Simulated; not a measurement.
Someone proposes this structure and relaxes it. [ReF6]+ (intended: SMILES [F][Re+]([F])([F])([F])([F])[F]), positions of Re1 and F7 exchanged.

```xyz
7

Re     1.0764    -0.7553     1.1313
F      1.0650    -0.4272    -1.3006
F     -1.0633     0.4295     1.2993
F     -1.0772     0.7533    -1.1297
F     -0.8448    -1.5009    -0.1998
F      0.8430     1.5014     0.1997
F      0.0010    -0.0007    -0.0001
```
Charge +1, spin multiplicity 1.

Problem. Describe the outcome of relaxing it with PBE-D3(BJ)/def2-TZVP with def2 ECPs, restricted as run.

Solution. After 31 energy evaluations the energy has fallen by 617.5 kcal/mol and the intended bonds are there. Against the start: Newly counted as bonds: Re1–F4 (3.47 → 1.81 Å). The end point (Oh): minimum.

Final geometry:
```xyz
7

Re     0.0000     0.0000     0.0000
F      1.0196    -1.4608    -0.3415
F      0.1941    -0.2808     1.7815
F     -0.1941     0.2799    -1.7816
F     -1.4879    -1.0375    -0.0006
F      1.4876     1.0380     0.0019
F     -1.0193     1.4613     0.3404
```

Spin–orbit coupling is left out, which matters for heavy atoms. Bonds are judged by distance (1.2 times the sum of covalent radii, 1.32 for bridging hydrogen, 1.5 where pieces are held stiffly; atoms across a flat four-ring of two O, N, S or halogen bridges, and doubly bridged s-block atoms, are not joined).

The first relaxation and Hessian took very roughly 11 core-minutes.
